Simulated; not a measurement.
Geometry (Å), basis def2-QZVPP:
```xyz
3

Si    -0.00186    -0.01052     1.30158
Br     1.05563    -1.54255    -0.27129
Br    -1.05489     1.54676    -0.24934
```

Output of a run of the program:

```
WARN dft: RAYON_NUM_THREADS=1 ignored (pool sized by the plan → 1); use --threads N
Functional definition: HF
integrals: 0.38 GiB planned
660 factors; integrals over basis functions are off by at most 1.3e0 eV
763 factors; integrals over basis functions are off by at most 1.3e1 eV
mean field: 1.31 GiB planned
mean field evaluation 1: about -147865.4546 eV, gradient 1.1e1 eV
mean field evaluation 2: about -147866.1585 eV, gradient 7.2e0 eV
mean field evaluation 4: about -147866.4071 eV, gradient 8.0e-1 eV
mean field evaluation 8: about -147866.4282 eV, gradient 1.6e-6 eV
mean field -147866.42824663 eV, -5433.9910105987 hartree, gradient 1.6e-6 eV, S^2 0.787265; 0 other end points of the search recorded, 0 dependent functions left out
33 core orbitals not correlated
reference -147866.42824663 eV, -5433.9910105987 hartree; 10, 9 occupied and 205, 206 virtual orbitals, 763 factors
second order -12.57526291 eV of doubles, -0.00000000 eV of singles
Total energy: -147879.00350954 eV, -5434.4531429868 hartree
```

Question: Write an input that produces this run.

Answer: Several could match; the one computed here: 
```yaml
crystal:
  periodic: [false, false, false]
  atoms:
    - {symbol: Si, position_ang: [-0.00185614, -0.01051912, 1.30157599]}
    - {symbol: Br, position_ang: [1.05563279, -1.54255219, -0.27129398]}
    - {symbol: Br, position_ang: [-1.05489034, 1.54675983, -0.24933642]}
basis:
  gaussian:
    orbitals: def2-QZVPP.json
    fitting: {mean_field: def2-universal-jkfit, correlation: def2-QZVPP-RIFIT.json}
total_charge: -1
magnetization: {spin_polarized: true, initial_magnetization: 1}
correlation: {method: mp2, electrons: outside_noble_gas}
``` A basis named .json is the Basis Set Exchange file of that set.

Keys are those of the program.
